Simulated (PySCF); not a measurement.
The vertical singlet excitations below were computed for one of the candidates. Method used: PySCF, TDDFT CAM-B3LYP/def2-SVPD, vertical, gas phase, core orbitals frozen in the response. Geometries: GFN2-xTB, one conformer each.

```
state  ν̃ (cm⁻¹)       f  main configurations (H = HOMO, L = LUMO)
   S1      46920  0.0064                H-1→L (61%), H-1→L+1 (27%)
   S2      54430   0.112                    H→L (65%), H→L+1 (20%)
   S3      57810  0.0036              H-1→L+4 (47%), H-1→L+5 (33%)
   S4      58620   0.030        H-2→L (41%), H→L (15%), H→L+2 (9%)
   S5      59190   0.033     H→L+1 (52%), H-2→L (14%), H→L+2 (10%)
   S6      61270  0.0020                H-3→L (59%), H-3→L+1 (26%)
   S7      62630   0.014  H-1→L+1 (57%), H-1→L (22%), H-1→L+2 (9%)
   S8      65320   0.121   H-2→L (29%), H-2→L+1 (26%), H→L+4 (14%)
```

Question: Which candidate is it?
A. `Cc1ccc(N)cc1`
B. `CCn1nncc1`
C. `C(c1nnc(o1)C)#C`
D. `CC[C@]12C[C@H]1C2`

Answer: B. Its S1 lies at 5.82 eV; the nearest of the others has S1 at 5.25 eV. S1 is HOMO-1→LUMO (61%), HOMO-1→LUMO+1 (27%). Löwdin shares by element: HOMO carbon 53% or more, nitrogen 33% or more; LUMO nitrogen 27% or more, carbon 26% or more (atoms not listed hold the other 47%). At the same level the other candidates give, for their lowest levels:
- `Cc1ccc(N)cc1`: 4.77 eV (f 0.039); 5.47 eV (f 0.043); 5.65 eV (f 0.156); 6.15 eV (f 0.002); 6.31 eV (f 0.000); T1 3.87 eV; HOMO -6.90, LUMO 0.99 eV
- `C#Cc1nnc(C)o1`: 5.25 eV (f 0.001); 5.48 eV (f 0.351); 5.80 eV (f 0.000); 6.05 eV (f 0.000); 6.68 eV (f 0.010); T1 3.69 eV; HOMO -8.83, LUMO -0.42 eV
- `CC[C@]12C[C@H]1C2`: 6.87 eV (f 0.024); 7.22 eV (f 0.043); 7.54 eV (f 0.000); 7.64 eV (f 0.046); 8.34 eV (f 0.080); T1 6.72 eV; HOMO -8.17, LUMO 1.46 eV

The values belong to the conformer `[CH3:1][CH2:2][n:3]1[cH:4][cH:5][n:6][n:7]1`: C1–C2–N3–C4 77°.
Triplets come from the Tamm–Dancoff approximation.

Timing: 4 timed runs behind this (TDDFT CAM-B3LYP/def2-SVPD; inputs of 12 to 17 atoms) took 32 to 87 s of wall time each, on one thread of Arm Neoverse V1 (where recorded). Some hosts were shared with other jobs.
